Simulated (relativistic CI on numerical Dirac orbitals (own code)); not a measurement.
Level scheme of Lr⁶²⁺

Method of calculation: Dirac-Coulomb-Breit CI, separate exchange-only KLI orbitals for each configuration, QED by a radiative potential, unscaled Slater integrals (own radial code, finite nucleus).

Configuration list (outside the closed core [Ar] 3d10): 4s2 4p6 4d5, 4s2 4p6 4d4 4f, 4s2 4p5 4d6, 4s 4p6 4d5 4f, 4p6 4d7, 4p5 4d8, 4s2 4p6 4d3 5s2, 4s2 4p6 4d2 4f 5s2, 4s 4p6 4d3 4f 5s2. Double excitations out of closed p, d and f shells are left out; levels of such configurations are missing from the list, as are those of other unlisted configurations, and high levels can miss mixing partners.

The lowest level is 4s2 4p6 4d5 2D_5/2, with 28 % of that term; Hund's rules for 4s2 4p6 4d5 give 6S with J = 5/2, of which the calculation keeps J, while another term leads.

| No. | Configuration | Term | J | E (10³ cm⁻¹) | % | Next component (%) | Landé g | jj configuration (%) |
| --- | --- | --- | --- | --- | --- | --- | --- | --- |
| 1 | 4s2 4p6 4d5 | 2D | 5/2 | 0.0 | 28 | 22 4P | 1.223 | 4d5/2 (99) |
| 2 | 4s2 4p6 4d5 | 6S | 5/2 | 753.4 | 29 | 25 4P | 1.315 | 4d3/2^3 4d5/2^2 (99) |
| 3 | 4s2 4p6 4d5 | 4G | 7/2 | 813.6 | 29 | 26 2F | 1.168 | 4d3/2^3 4d5/2^2 (100) |
| 4 | 4s2 4p6 4d5 | 2H | 11/2 | 823.8 | 47 | 27 4G | 1.088 | 4d3/2^3 4d5/2^2 (100) |
| 5 | 4s2 4p6 4d5 | 4D | 3/2 | 824.0 | 37 | 25 4P | 1.108 | 4d3/2^3 4d5/2^2 (100) |
| 6 | 4s2 4p6 4d5 | 2G | 9/2 | 853.3 | 37 | 23 4F | 1.126 | 4d3/2^3 4d5/2^2 (100) |
| 7 | 4s2 4p6 4d5 | 2D | 5/2 | 875.5 | 42 | 22 2F | 1.119 | 4d3/2^3 4d5/2^2 (99) |
| 8 | 4s2 4p6 4d5 | 2F | 7/2 | 896.0 | 40 | 38 2G | 1.054 | 4d3/2^3 4d5/2^2 (100) |
| 9 | 4s2 4p6 4d5 | 2S | 1/2 | 902.5 | 37 | 32 4P | 1.698 | 4d3/2^3 4d5/2^2 (98) |
| 10 | 4s2 4p6 4d5 | 2D | 3/2 | 997.7 | 67 | 15 4F | 0.811 | 4d3/2^3 4d5/2^2 (99) |
| 11 | 4s2 4p6 4d5 | 6S | 5/2 | 1559.2 | 40 | 26 4G | 1.342 | 4d3/2^2 4d5/2^3 (99) |
| 12 | 4s2 4p6 4d5 | 4D | 7/2 | 1609.9 | 52 | 43 4G | 1.207 | 4d3/2^2 4d5/2^3 (100) |
| 13 | 4s2 4p6 4d5 | 4G | 11/2 | 1614.4 | 52 | 48 2I | 1.093 | 4d3/2^2 4d5/2^3 (100) |
| 14 | 4s2 4p6 4d5 | 4G | 9/2 | 1624.0 | 66 | 34 2G | 1.141 | 4d3/2^2 4d5/2^3 (100) |
| 15 | 4s2 4p6 4d5 | 2I | 13/2 | 1644.8 | 100 |  | 1.066 | 4d3/2^2 4d5/2^3 (100) |
| 16 | 4s2 4p6 4d5 | 4D | 1/2 | 1648.7 | 80 | 19 2S | 0.403 | 4d3/2^2 4d5/2^3 (100) |
| 17 | 4s2 4p6 4d5 | 4P | 3/2 | 1657.3 | 54 | 36 4F | 1.154 | 4d3/2^2 4d5/2^3 (100) |
| 18 | 4s2 4p6 4d5 | 2F | 5/2 | 1662.3 | 42 | 34 4D | 1.020 | 4d3/2^2 4d5/2^3 (100) |
| 19 | 4s2 4p6 4d5 | 2H | 9/2 | 1692.2 | 53 | 47 4F | 1.099 | 4d3/2^2 4d5/2^3 (100) |
| 20 | 4s2 4p6 4d5 | 2G | 7/2 | 1705.8 | 61 | 36 2F | 0.982 | 4d3/2^2 4d5/2^3 (100) |
| 21 | 4s2 4p6 4d5 | 4F | 5/2 | 1713.2 | 66 | 27 2D | 1.051 | 4d3/2^2 4d5/2^3 (100) |
| 22 | 4s2 4p6 4d5 | 2D | 3/2 | 1715.1 | 81 | 18 4D | 0.865 | 4d3/2^2 4d5/2^3 (98) |
| 23 | 4s2 4p6 4d5 | 4P | 1/2 | 1749.1 | 51 | 45 2P | 1.732 | 4d3/2^2 4d5/2^3 (97) |
| 24 | 4s2 4p6 4d5 | 2G | 7/2 | 1751.8 | 49 | 31 2F | 1.025 | 4d3/2^2 4d5/2^3 (99) |
| 25 | 4s2 4p6 4d5 | 2G | 9/2 | 1797.8 | 82 | 9 2H | 1.102 | 4d3/2^2 4d5/2^3 (100) |
| 26 | 4s2 4p6 4d5 | 2P | 3/2 | 1874.0 | 74 | 23 2D | 1.176 | 4d3/2^2 4d5/2^3 (100) |
| 27 | 4s2 4p6 4d5 | 2D | 5/2 | 1900.1 | 83 | 9 2F | 1.174 | 4d3/2^2 4d5/2^3 (99) |
| 28 | 4s2 4p6 4d5 | 4P | 5/2 | 2427.5 | 32 | 25 2F | 1.265 | 4d3/2 4d5/2^4 (99) |
| 29 | 4s2 4p6 4d5 | 2F | 7/2 | 2480.5 | 28 | 25 4F | 1.177 | 4d3/2 4d5/2^4 (100) |
| 30 | 4s2 4p6 4d5 | 2H | 11/2 | 2490.9 | 52 | 27 2I | 1.074 | 4d3/2 4d5/2^4 (100) |
| 31 | 4s2 4p6 4d5 | 4D | 3/2 | 2493.4 | 33 | 26 2D | 1.032 | 4d3/2 4d5/2^4 (100) |
| 32 | 4s2 4p6 4d5 | 2G | 9/2 | 2524.6 | 47 | 21 4F | 1.117 | 4d3/2 4d5/2^4 (100) |
| 33 | 4s2 4p6 4d5 | 2D | 5/2 | 2549.8 | 54 | 23 2F | 1.109 | 4d3/2 4d5/2^4 (99) |
| 34 | 4s2 4p6 4d5 | 2G | 7/2 | 2566.5 | 46 | 38 2F | 1.028 | 4d3/2 4d5/2^4 (100) |
| 35 | 4s2 4p6 4d4 4f | 4G° | 5/2 | 2589.0 | 29 | 24 2F° | 0.835 | 4d3/2^4 4f5/2 (98) |
| 36 | 4s2 4p6 4d5 | 2S | 1/2 | 2594.7 | 40 | 37 2P | 1.462 | 4d3/2 4d5/2^4 (98) |
| 37 | 4s2 4p6 4d5 | 2D | 3/2 | 2684.8 | 73 | 15 2P | 0.844 | 4d3/2 4d5/2^4 (99) |
| 38 | 4s2 4p6 4d4 4f | 2F° | 7/2 | 2895.9 | 16 | 15 4F° | 1.163 | 4d3/2^4 4f7/2 (81) |
| 39 | 4s2 4p5 4d6 | 4G° | 11/2 | 3019.0 | 44 | 26 6F° | 1.254 | 4p3/2^3 4d5/2^2 (98) |
| 40 | 4s2 4p5 4d6 | 2D° | 5/2 | 3059.2 | 31 | 23 4P° | 1.234 | 4p3/2^3 4d5/2^2 (97) |
| 41 | 4s2 4p5 4d6 | 4F° | 9/2 | 3081.7 | 39 | 25 2G° | 1.236 | 4p3/2^3 4d5/2^2 (98) |
| 42 | 4s2 4p5 4d6 | 4D° | 7/2 | 3102.2 | 31 | 20 2F° | 1.235 | 4p3/2^3 4d5/2^2 (80) |
| 43 | 4s2 4p5 4d6 | 2P° | 1/2 | 3134.0 | 42 | 21 4D° | 1.110 | 4p3/2^3 4d5/2^2 (97) |
| 44 | 4s2 4p5 4d6 | 4D° | 7/2 | 3195.0 | 28 | 24 2F° | 1.200 | 4p3/2^3 4d5/2^2 (85) |
| 45 | 4s2 4p5 4d6 | 2D° | 5/2 | 3196.6 | 18 | 14 2F° | 1.169 | 4p3/2^3 4d5/2^2 (62) |

Energies count from the lowest computed level; ° marks odd parity. Filled j subshells are mostly left out of the jj labels.

The mean weight of the leading LS term, summed over parents, in these 45 levels is 48 %, and that of the leading jj configuration (from the same eigenvectors) 97 %, so jj coupling describes them better and the LS labels are nominal.

At this charge energies of transitions that change n are usually good to better than 1 %, and those within a shell (Δn = 0) to a few per cent.

LS names give the leading component of a level, which can be under half, so a name can repeat, a term be missing and a line seem to break the LS rules.

Time and hardware: the calculation behind this took 1.4 s on one thread of AMD EPYC 7R43 (Zen 3). The host was shared with other jobs, which can slow a run.
